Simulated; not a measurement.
Two isomers of C2H8B2O: A = `BCC(B)O`, B = `BBCOC`.

Calculated with an electronic-structure code (gas phase, PBE0-D4/def2-TZVP geometries, no zero-point term in ΔE). CCSD(T)/CBS is the MP2 limit (def2-TZVPP, def2-QZVPP) plus CCSD(T) − MP2 in def2-TZVPP, frozen cores. DFT in def2-TZVPP. B3LYP here is the variant with VWN-RPA as its local correlation; programs differ in this. Each species was taken in one conformer, which may not be the lowest.

A:

```xyz
13

B     0.916   -1.151    1.227
C     0.376   -0.634   -0.132
C    -0.179    0.819   -0.151
B    -0.832    0.853   -1.555
O    -1.107    1.031    0.892
H     0.760   -0.550    2.256
H     1.494   -2.197    1.274
H    -0.436   -1.350   -0.366
H     1.120   -0.805   -0.919
H     0.679    1.500   -0.059
H    -2.006    0.665   -1.677
H    -0.129    0.947   -2.519
H    -0.658    0.875    1.729
```

B:

Z-matrix (Å, degrees):
```
C
B 1 1.558
O 1 1.406 2 113.9
H 1 1.107 2 108.5 3 -123.7
H 1 1.107 2 108.6 3 123.8
B 2 1.638 1 127.8 3 180.0
H 2 1.206 1 117.3 3 0.0
C 3 1.400 1 112.5 2 -180.0
H 6 1.200 2 122.0 1 -92.3
H 6 1.200 2 122.1 1 92.3
H 8 1.100 3 111.6 1 60.5
H 8 1.091 3 107.7 1 180.0
H 8 1.100 3 111.6 1 -60.6
```

(1) Which is lower in electronic energy at CCSD(T)/CBS, and by how much? (Estimate.)

(2) Give E(B) − E(A) in kJ/mol with r2SCAN-D4, CCSD/def2-TZVPP, PBE0-D4, HF/def2-TZVPP, ωB97M-V, MP2/def2-TZVPP, B3LYP-D4. (Estimate.)

Largest T1 diagnostic: 0.012.

Results:

(1) The program gave: A, by 53.7 kJ/mol.

(2) Computed: r2SCAN-D4 41.3, CCSD/def2-TZVPP 49.6, PBE0-D4 43.1, HF/def2-TZVPP 38.6, ωB97M-V 50.0, MP2/def2-TZVPP 61.1, B3LYP-D4 38.9. None reverses the order clearly.

The D4 term adds +4.9 kJ/mol with B3LYP and +2.5 kJ/mol with PBE0; it sums over pairs of atoms, weighted by their polarisabilities, and B3LYP, whose exchange is more repulsive, gets the larger term. From PBE to PBE0 (25 % exact exchange), in def2-TZVPP and without D4, E(B) − E(A) moves by +5.8 kJ/mol.

Wall-clock times of runs on species here (13 atoms): PBE0-D4/def2-TZVPP single point (2 runs), 2.1 to 2.7 s each; B3LYP-D4/def2-TZVPP single point (2 runs), 3.6 to 4.3 s each; r2SCAN-D4/def2-TZVPP single point (2 runs), 3.7 to 4.5 s each; MP2/def2-QZVPP single point (2 runs), 19 to 24 s each; PBE0-D4/def2-TZVP relaxation (2 runs), 45 to 81 s each; CCSD(T)/def2-TZVPP single point (2 runs), 2 to 2.9 min each. They ran on 4 threads of Arm Neoverse V1 or Arm Neoverse V2. The hosts were shared, so the times are rough. The program was a development build.
